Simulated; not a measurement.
Values are calculated unless marked as measured or tabulated.
Problem. Ionisation of neutral nobelium, [Rn] 5f14 7s2, to No+, [Rn] 5f14 7s1, under several functionals. Scalar-relativistic Kohn-Sham, spin-polarised, spherical densities, point nucleus; open shells are filled with parallel spins first (spin-orbit coupling, left out, can overturn this in heavy ions); a radial shooting solver on a logarithmic mesh with Libxc functionals. Known Delta-SCF values: AM05 6.615 eV; BLYP 6.770 eV; LDA (Slater exchange, Perdew-Zunger correlation) 6.995 eV. What does Wu-Cohen GGA give, and what is its highest occupied eigenvalue?

Solution. 6.602 eV by Delta-SCF; the 7s eigenvalue is -4.153 eV. NIST: 6.626 eV (measured).

Time and hardware: 20 timed runs behind this needed 0.39 to 0.59 s of wall time each (median 0.43 s), on one thread (processor not recorded).
